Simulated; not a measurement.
Reactions of `N[SiH](F)S[SiH](N)Cl`.

Isolated molecules relaxed with PBE0-D4/def2-TZVP; ΔE leaves out vibrations. CBS: MP2 limit from def2 TZ/QZ plus the TZ coupled-cluster correction, frozen cores. This one scheme is used for every species. Functionals use def2-TZVPP. One conformer a species, not always the lowest.

```json
{"reaction": "`N[Si@H](F)S[Si@@H](N)Cl` + `O[SiH3]` → `N[SiH](Cl)O[SiH3]` + `N[SiH](F)S`", "B2PLYP (kJ/mol)": "-70", "ωB97M-V (kJ/mol)": "-62"}
{"reaction": "`N[Si@H](F)S[Si@@H](N)Cl` + `N[SiH3]` → `N[SiH](Cl)N[SiH3]` + `N[SiH](F)S`", "B2PLYP (kJ/mol)": "-18", "ωB97M-V (kJ/mol)": "-14"}
{"reaction": "`N[Si@H](F)S[Si@@H](N)Cl` + `[CH3][AlH][CH3]` → `N[SiH2]S[SiH](N)Cl` + `[CH3][AlH][CH2]F`", "B2PLYP (kJ/mol)": "265", "ωB97M-V (kJ/mol)": "262"}
{"reaction": "`N[Si@H](F)S[Si@@H](N)Cl` + H₂O → `N[SiH](O)Cl` + `N[SiH](F)S`", "B2PLYP (kJ/mol)": "-56", "ωB97M-V (kJ/mol)": "-46"}
{"reaction": "`N[Si@H](F)S[Si@@H](N)Cl` + H₂O → `N[Si@H](F)S[Si@@H](N)O` + HCl", "B2PLYP (kJ/mol)": "-17", "ωB97M-V (kJ/mol)": "-12"}
{"reaction": "`N[Si@H](F)S[Si@@H](N)Cl` + H–F → `N[SiH](F)Cl` + `N[SiH](F)S`", "B2PLYP (kJ/mol)": "-98", "ωB97M-V (kJ/mol)": "-87"}
{"reaction": "`N[Si@H](F)S[Si@@H](N)Cl` + `C[SiH](N)Cl` → `N[Si@@H](Cl)[Si@@H](N)Cl` + `CS[SiH](N)F`", "B2PLYP (kJ/mol)": "129", "ωB97M-V (kJ/mol)": "137"}
{"reaction": "`N[Si@H](F)S[Si@@H](N)Cl` + `N[SiH](O)F` → `N[SiH](O)Cl` + `N[Si@@H](F)S[Si@@H](N)F`", "B2PLYP (kJ/mol)": "-3", "ωB97M-V (kJ/mol)": "-1"}
{"reaction": "`N[Si@H](F)S[Si@@H](N)Cl` + `CBOC` → `CBO[SiH](N)F` + `CS[SiH](N)Cl`", "B2PLYP (kJ/mol)": "-81", "ωB97M-V (kJ/mol)": "-75"}
{"reaction": "`N[Si@H](F)S[Si@@H](N)Cl` + CH₃OH → `N[SiH](O)F` + `CS[SiH](N)Cl`", "B2PLYP (kJ/mol)": "-96", "ωB97M-V (kJ/mol)": "-89"}
```

(1) Give the CCSD(T)/CBS values in the same order. (Best estimate.)

Largest T1 diagnostic: 0.012, for `CBOC`.

Results:

(1) The calculation gave: -63, -16, 268, -42, -11, -82, 132, 0, -79, -94 kJ/mol.

Wall times of runs on species here (2 to 14 atoms): PBE0-D4/def2-TZVPP single point (24 runs), 0.15 to 19 s each on 2 to 4 threads, plus one NVIDIA H100 GPU for 7 of the runs; PBE0-D4/def2-TZVP vibrational analysis (17 runs), 0.8 s to 3.3 min each on 2 to 4 threads, plus one NVIDIA H100 GPU for 3 of the runs. They ran on various AMD EPYC and Arm Neoverse processors (where recorded). Some hosts and some GPUs were shared, so the times are rough. The program was a development build.
